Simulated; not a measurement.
Molecular dynamics of Rb

The input (input.yaml):

```yaml
crystal:
  lattice:
    - [11.18, 0.0, 0.0]
    - [5.59, 7.905454, 0.0]
    - [0.0, 0.0, 22.858181]
  atoms:
    - { symbol: Rb, position: [-0.25, 0.5, 0.043748] }
    - { symbol: Rb, position: [0.25, 0.5, 0.043748] }
    - { symbol: Rb, position: [-0.25, 1.0, 0.043748] }
    - { symbol: Rb, position: [0.25, 1.0, 0.043748] }
    - { symbol: Rb, position: [0.0, 0.0, 0.216672] }
    - { symbol: Rb, position: [0.5, 0.0, 0.216672] }
    - { symbol: Rb, position: [0.0, 0.5, 0.216672] }
    - { symbol: Rb, position: [0.5, 0.5, 0.216672] }
    - { symbol: Rb, position: [-0.25, 0.5, 0.3895959] }
    - { symbol: Rb, position: [0.25, 0.5, 0.3895959] }
    - { symbol: Rb, position: [-0.25, 1.0, 0.3895959] }
    - { symbol: Rb, position: [0.25, 1.0, 0.3895959] }
    - { symbol: Rb, position: [0.0, 0.0, 0.5625199] }
    - { symbol: Rb, position: [0.5, 0.0, 0.5625199] }
    - { symbol: Rb, position: [0.0, 0.5, 0.5625199] }
    - { symbol: Rb, position: [0.5, 0.5, 0.5625199] }
basis:
  ecutwfc: 420.0
kpoints:
  mp_grid: { grid: [1, 2, 1] }
hamiltonian:
  xc: pbesol
scf:
  occupations: { method: fermi_dirac, width: 0.05 }
  lower_state_search: "off"
md:
  timestep: 3
  n_steps: 80
  ensemble: nvt_langevin
  temperature: 900.0
  initial_velocities: maxwell_boltzmann
  seed: 771551
  friction: 0.02
  constraints: [{ sites: [0, 1, 2, 3] }]
```

Launched with:

```bash
$ dft run input.yaml --threads 2 --pin off --max-ram 5120MiB --backend cpu --events-out ev --progress --plain --runs-dir out
```

It starts from a relaxed structure.

Output, in part (warnings, step lines):

```
md step     0: t =     0.00 fs  T =   900.0 K  F+E_penalty+E_count = -51470.26251468 eV  E_kin = 1.396008 eV  (9 SCF iters)
md step     1: t =     3.00 fs  T =   802.7 K  F+E_penalty+E_count = -51470.26177513 eV  E_kin = 1.245112 eV  (7 SCF iters)
md step     2: t =     6.00 fs  T =   888.8 K  F+E_penalty+E_count = -51470.26015859 eV  E_kin = 1.378666 eV  (7 SCF iters)
md step     3: t =     9.00 fs  T =   973.1 K  F+E_penalty+E_count = -51470.25775674 eV  E_kin = 1.509367 eV  (7 SCF iters)
md step     4: t =    12.00 fs  T =   901.2 K  F+E_penalty+E_count = -51470.25458533 eV  E_kin = 1.397854 eV  (6 SCF iters)
md step     5: t =    15.00 fs  T =   939.6 K  F+E_penalty+E_count = -51470.25058841 eV  E_kin = 1.457459 eV  (4 SCF iters)
md step     6: t =    18.00 fs  T =  1057.4 K  F+E_penalty+E_count = -51470.24558170 eV  E_kin = 1.640174 eV  (5 SCF iters)
md step     7: t =    21.00 fs  T =   972.8 K  F+E_penalty+E_count = -51470.23977984 eV  E_kin = 1.508900 eV  (5 SCF iters)
md step     8: t =    24.00 fs  T =   830.2 K  F+E_penalty+E_count = -51470.23372388 eV  E_kin = 1.287689 eV  (5 SCF iters)
md step     9: t =    27.00 fs  T =   692.8 K  F+E_penalty+E_count = -51470.22760918 eV  E_kin = 1.074566 eV  (5 SCF iters)
md step    10: t =    30.00 fs  T =   679.6 K  F+E_penalty+E_count = -51470.22167971 eV  E_kin = 1.054216 eV  (6 SCF iters)
md step    11: t =    33.00 fs  T =   653.8 K  F+E_penalty+E_count = -51470.21619903 eV  E_kin = 1.014106 eV  (5 SCF iters)
md step    12: t =    36.00 fs  T =   598.2 K  F+E_penalty+E_count = -51470.21170146 eV  E_kin = 0.927884 eV  (4 SCF iters)
md step    13: t =    39.00 fs  T =   567.6 K  F+E_penalty+E_count = -51470.20796427 eV  E_kin = 0.880451 eV  (4 SCF iters)
md step    14: t =    42.00 fs  T =   642.7 K  F+E_penalty+E_count = -51470.20461208 eV  E_kin = 0.996858 eV  (5 SCF iters)
md step    15: t =    45.00 fs  T =   673.3 K  F+E_penalty+E_count = -51470.20142388 eV  E_kin = 1.044398 eV  (5 SCF iters)
md step    16: t =    48.00 fs  T =   596.4 K  F+E_penalty+E_count = -51470.19783426 eV  E_kin = 0.925119 eV  (5 SCF iters)
md step    17: t =    51.00 fs  T =   665.7 K  F+E_penalty+E_count = -51470.19301798 eV  E_kin = 1.032590 eV  (5 SCF iters)
md step    18: t =    54.00 fs  T =   663.9 K  F+E_penalty+E_count = -51470.18675751 eV  E_kin = 1.029844 eV  (5 SCF iters)
md step    19: t =    57.00 fs  T =   718.7 K  F+E_penalty+E_count = -51470.17983300 eV  E_kin = 1.114854 eV  (5 SCF iters)
md step    20: t =    60.00 fs  T =   619.5 K  F+E_penalty+E_count = -51470.17302690 eV  E_kin = 0.960970 eV  (7 SCF iters)
md step    21: t =    63.00 fs  T =   573.3 K  F+E_penalty+E_count = -51470.16706616 eV  E_kin = 0.889189 eV  (4 SCF iters)
md step    22: t =    66.00 fs  T =   610.5 K  F+E_penalty+E_count = -51470.16186194 eV  E_kin = 0.946943 eV  (5 SCF iters)
md step    23: t =    69.00 fs  T =   610.5 K  F+E_penalty+E_count = -51470.15709479 eV  E_kin = 0.946934 eV  (5 SCF iters)
md step    24: t =    72.00 fs  T =   602.5 K  F+E_penalty+E_count = -51470.15225550 eV  E_kin = 0.934601 eV  (5 SCF iters)
md step    25: t =    75.00 fs  T =   587.1 K  F+E_penalty+E_count = -51470.14733843 eV  E_kin = 0.910629 eV  (4 SCF iters)
md step    26: t =    78.00 fs  T =   624.5 K  F+E_penalty+E_count = -51470.14323756 eV  E_kin = 0.968688 eV  (5 SCF iters)
md step    27: t =    81.00 fs  T =   636.8 K  F+E_penalty+E_count = -51470.13912357 eV  E_kin = 0.987762 eV  (5 SCF iters)
md step    28: t =    84.00 fs  T =   620.2 K  F+E_penalty+E_count = -51470.13472195 eV  E_kin = 0.962069 eV  (5 SCF iters)
md step    29: t =    87.00 fs  T =   702.5 K  F+E_penalty+E_count = -51470.13008763 eV  E_kin = 1.089685 eV  (4 SCF iters)
md step    30: t =    90.00 fs  T =   627.8 K  F+E_penalty+E_count = -51470.12468014 eV  E_kin = 0.973773 eV  (7 SCF iters)
md step    31: t =    93.00 fs  T =   693.9 K  F+E_penalty+E_count = -51470.11901591 eV  E_kin = 1.076335 eV  (4 SCF iters)
md step    32: t =    96.00 fs  T =   666.1 K  F+E_penalty+E_count = -51470.11309533 eV  E_kin = 1.033143 eV  (5 SCF iters)
md step    33: t =    99.00 fs  T =   605.8 K  F+E_penalty+E_count = -51470.10582583 eV  E_kin = 0.939729 eV  (5 SCF iters)
md step    34: t =   102.00 fs  T =   695.0 K  F+E_penalty+E_count = -51470.09719201 eV  E_kin = 1.078049 eV  (5 SCF iters)
md step    35: t =   105.00 fs  T =   711.6 K  F+E_penalty+E_count = -51470.08839247 eV  E_kin = 1.103814 eV  (5 SCF iters)
md step    36: t =   108.00 fs  T =   679.5 K  F+E_penalty+E_count = -51470.07907474 eV  E_kin = 1.053951 eV  (4 SCF iters)
md step    37: t =   111.00 fs  T =   673.5 K  F+E_penalty+E_count = -51470.06908902 eV  E_kin = 1.044639 eV  (5 SCF iters)
md step    38: t =   114.00 fs  T =   742.6 K  F+E_penalty+E_count = -51470.05915106 eV  E_kin = 1.151938 eV  (5 SCF iters)
md step    39: t =   117.00 fs  T =   805.5 K  F+E_penalty+E_count = -51470.04911491 eV  E_kin = 1.249358 eV  (5 SCF iters)
md step    40: t =   120.00 fs  T =   702.1 K  F+E_penalty+E_count = -51470.03856674 eV  E_kin = 1.089114 eV  (7 SCF iters)
md step    41: t =   123.00 fs  T =   794.9 K  F+E_penalty+E_count = -51470.02748743 eV  E_kin = 1.233002 eV  (5 SCF iters)
md step    42: t =   126.00 fs  T =   796.6 K  F+E_penalty+E_count = -51470.01634405 eV  E_kin = 1.235687 eV  (5 SCF iters)
md step    43: t =   129.00 fs  T =   757.6 K  F+E_penalty+E_count = -51470.00541841 eV  E_kin = 1.175135 eV  (4 SCF iters)
md step    44: t =   132.00 fs  T =   719.2 K  F+E_penalty+E_count = -51469.99421725 eV  E_kin = 1.115510 eV  (4 SCF iters)
md step    45: t =   135.00 fs  T =   596.9 K  F+E_penalty+E_count = -51469.98288173 eV  E_kin = 0.925890 eV  (5 SCF iters)
md step    46: t =   138.00 fs  T =   532.9 K  F+E_penalty+E_count = -51469.97342940 eV  E_kin = 0.826621 eV  (4 SCF iters)
md step    47: t =   141.00 fs  T =   618.4 K  F+E_penalty+E_count = -51469.96679881 eV  E_kin = 0.959268 eV  (5 SCF iters)
md step    48: t =   144.00 fs  T =   818.2 K  F+E_penalty+E_count = -51469.95924215 eV  E_kin = 1.269071 eV  (4 SCF iters)
md step    49: t =   147.00 fs  T =   947.3 K  F+E_penalty+E_count = -51469.94968587 eV  E_kin = 1.469453 eV  (4 SCF iters)
md step    50: t =   150.00 fs  T =   860.9 K  F+E_penalty+E_count = -51469.94126555 eV  E_kin = 1.335392 eV  (6 SCF iters)
md step    51: t =   153.00 fs  T =   810.7 K  F+E_penalty+E_count = -51469.93469979 eV  E_kin = 1.257453 eV  (5 SCF iters)
md step    52: t =   156.00 fs  T =   874.9 K  F+E_penalty+E_count = -51469.92863741 eV  E_kin = 1.357114 eV  (5 SCF iters)
md step    53: t =   159.00 fs  T =   896.7 K  F+E_penalty+E_count = -51469.92282158 eV  E_kin = 1.390910 eV  (4 SCF iters)
md step    54: t =   162.00 fs  T =  1003.2 K  F+E_penalty+E_count = -51469.91782218 eV  E_kin = 1.556085 eV  (5 SCF iters)
md step    55: t =   165.00 fs  T =  1072.3 K  F+E_penalty+E_count = -51469.91173842 eV  E_kin = 1.663226 eV  (4 SCF iters)
md step    56: t =   168.00 fs  T =  1070.7 K  F+E_penalty+E_count = -51469.90459002 eV  E_kin = 1.660762 eV  (4 SCF iters)
md step    57: t =   171.00 fs  T =  1113.9 K  F+E_penalty+E_count = -51469.89663433 eV  E_kin = 1.727813 eV  (5 SCF iters)
md step    58: t =   174.00 fs  T =  1112.2 K  F+E_penalty+E_count = -51469.88666343 eV  E_kin = 1.725199 eV  (4 SCF iters)
md step    59: t =   177.00 fs  T =  1089.8 K  F+E_penalty+E_count = -51469.87648562 eV  E_kin = 1.690355 eV  (5 SCF iters)
Error: SIGTERM received: cancelled by the caller after 1 completed SCF iterations
```

The run was cut off at its time limit. The mean temperature of the second half is 11 % below the set value. The run was cut off by its time limit. A run of 0.18 ps of so small a system gives no equilibrium averages. Limits of this set-up: coarse k mesh, slab without dipole correction.

Mean squared displacements from the first frame to the last: Rb 0.17 Å².

Last frame:

```xyz
16
Lattice="11.1800 0.0000 0.0000 5.5900 7.9055 0.0000 0.0000 0.0000 22.8582" Properties=species:S:1:pos:R:3
Rb 0.000 3.953 1.000
Rb 5.590 3.953 1.000
Rb 2.795 7.905 1.000
Rb 8.385 7.905 1.000
Rb -0.067 0.166 5.098
Rb 5.258 -0.116 5.041
Rb 3.134 4.306 4.856
Rb 8.642 4.358 4.994
Rb -0.148 3.935 8.939
Rb 5.615 4.587 9.144
Rb 2.767 8.105 9.116
Rb 8.236 7.892 9.441
Rb 0.128 0.391 13.088
Rb 5.813 0.238 12.643
Rb 2.443 3.829 12.615
Rb 8.117 3.973 13.531
```

Time of the run: 35 min on 2 CPU threads of a shared host.
